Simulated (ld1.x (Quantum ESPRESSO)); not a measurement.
# Configuration tests for neptunium (Np) (PAW)

neptunium (Np), PAW, made with ld1.x (Quantum ESPRESSO) 7.5 (PBEsol, scalar-relativistic). Core [Xe] 4f14 5d10, reference 5f4 6s2 6p6 6d1 7s1.5 7p0.5. Waves: 6s (bound): rcut 2.05, rcutus 2.45 bohr; 7s (bound): rcut 2.05, rcutus 2.45 bohr; 6p (bound): rcut 2.30, rcutus 2.60 bohr; 7p (bound): rcut 2.30, rcutus 2.60 bohr; 6d (bound): rcut 2.55, rcutus 3.45 bohr; 6d channel at 3.2 Ry: rcut 2.55, rcutus 3.45 bohr; 5f (bound): rcut 1.05, rcutus 1.30 bohr; 5f channel at 0.3 Ry: rcut 1.05, rcutus 1.30 bohr. Local part: all-electron potential smoothed inside 1.00 bohr (lloc = -1). Core correction: Bessel-smoothed model core inside 1.00 bohr. Augmentation charge: PSQ, inside the norm-conserving radii.

Energies are relative to the spin-unpolarised reference configuration 5f4 6s2 6p6 6d1 7s1.5 7p0.5; without spin polarisation the order of configurations can differ from experiment.

Its overlap operator is not positive definite in a basis up to 400 Ry (lowest eigenvalue s -0.01, p -0.26), so the file is unfit for use: the generalised eigenproblem breaks down once the basis is large enough, and its test numbers describe a broken file.

| valence configuration | charge | ΔE all-electron (eV) | error AE − PS (meV) |
| --- | --- | --- | --- |
| 5f4 6s2 6p6 6d1 7s2 7p0 | 0 | -1.636 | +0.5 |
| 5f4 6s2 6p6 6d1 7s1 7p0 | +1 | 5.219 | -3.1 |
| 5f4 6s2 6p6 6d1 7s0 7p0 | +2 | 17.456 | -8.3 |
| 5f5 6s2 6p6 6d0 7s2 7p0 | 0 | -2.611 | -79 |
| 5f4 6s2 6p6 6d0 7s2 7p1 | 0 | -0.039 | -5.0 |
| 5f4 6s2 6p6 6d0 7s2 7p0 | +1 | 3.778 | -9.5 |
| 5f4 6s2 6p6 6d2 7s0 7p0 | +1 | 6.861 | -14 |

Note: ghost state, extra bound levels that the all-electron valence spectrum of the same l lacks: d at -41.0 eV (s, p not tested). A true bound ghost makes a file unfit for plane-wave use.

Run time: the calculation behind this needed 2.9 s (wall time) on one thread (processor not recorded).
